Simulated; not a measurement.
Ga+, configuration [Ar] 3d10 4s2. All-electron calculation, scalar-relativistic Kohn-Sham, LB94 model potential, spin-unpolarised, spherical densities, finite nucleus; Fermi nuclear charge, rms radius 3.9973 fm. Program: a radial shooting solver on a logarithmic mesh with Libxc functionals.

Normalised radial functions P(r) = r R(r), r in bohr:

r	2s	3p	3d
0.002178	0.2336	0.0019	0.0000
0.002516	0.2659	0.0024	0.0000
0.002905	0.3021	0.0032	0.0000
0.003382	0.3450	0.0042	0.0000
0.003906	0.3903	0.0055	0.0000
0.004511	0.4403	0.0071	0.0000
0.005252	0.4984	0.0095	0.0001
0.006065	0.5583	0.0123	0.0001
0.007004	0.6228	0.0161	0.0001
0.008154	0.6950	0.0212	0.0002
0.009417	0.7663	0.0275	0.0003
0.01088	0.8389	0.0356	0.0005
0.01266	0.9144	0.0465	0.0007
0.01462	0.9817	0.0598	0.0011
0.01689	1.0408	0.0766	0.0016
0.01966	1.0888	0.0989	0.0024
0.0227	1.1140	0.1252	0.0036
0.02622	1.1123	0.1573	0.0054
0.03052	1.0722	0.1985	0.0081
0.03525	0.9893	0.2449	0.0119
0.04071	0.8543	0.2988	0.0174
0.0474	0.6482	0.3633	0.0256
0.05474	0.3890	0.4301	0.0368
0.06321	0.0690	0.4997	0.0522
0.07359	-0.3257	0.5714	0.0748
0.08499	-0.7366	0.6311	0.1038
0.09815	-1.1582	0.6742	0.1422
0.1143	-1.5786	0.6907	0.1950
0.132	-1.9142	0.6670	0.2586
0.1524	-2.1510	0.5943	0.3366
0.1774	-2.2604	0.4554	0.4346
0.2049	-2.2148	0.2619	0.5408
0.2366	-2.0292	0.0135	0.6557
0.2755	-1.7123	-0.2910	0.7795
0.3182	-1.3464	-0.5928	0.8899
0.3674	-0.9726	-0.8746	0.9842
0.4277	-0.6238	-1.1141	1.0568
0.494	-0.3682	-1.2573	1.0927
0.5705	-0.1937	-1.3035	1.0925
0.6642	-0.0854	-1.2474	1.0525
0.767	-0.0339	-1.1115	0.9807
0.8858	-0.0114	-0.9225	0.8822
1.031	-0.0029	-0.6999	0.7583
1.191	-0.0007	-0.4973	0.6309
1.375	-0.0001	-0.3247	0.5029
1.601	0.0000	-0.1871	0.3763
1.849	0.0000	-0.0998	0.2712
2.136	0.0000	-0.0474	0.1848
2.486	0.0000	-0.0188	0.1149
2.871	0.0000	-0.0067	0.0678
3.316	0.0000	-0.0020	0.0366
3.86	0.0000	-0.0005	0.0170
4.458	0.0000	-0.0001	0.0073
5.149	0.0000	0.0000	0.0027
5.994	0.0000	0.0000	0.0008
6.923	0.0000	0.0000	0.0002
7.995	0.0000	0.0000	0.0000
9.307	0.0000	0.0000	0.0000
10.75	0.0000	0.0000	0.0000
12.41	0.0000	0.0000	0.0000
14.45	0.0000	0.0000	0.0000
16.69	0.0000	0.0000	0.0000

2s: eigenvalue -1295.4 eV, 1 radial node at r = 0.0650 bohr, <r> = 0.217 bohr, 90 % of the charge inside 0.335 bohr. 3p: eigenvalue -115.29 eV, 1 radial node at r = 0.238 bohr, <r> = 0.681 bohr, 90 % of the charge inside 1.05 bohr. 3d: eigenvalue -35.981 eV, 0 radial nodes, <r> = 0.795 bohr, 90 % of the charge inside 1.36 bohr.

Timing: the calculation behind this needed 1.5 s of wall time on one thread (processor not recorded).
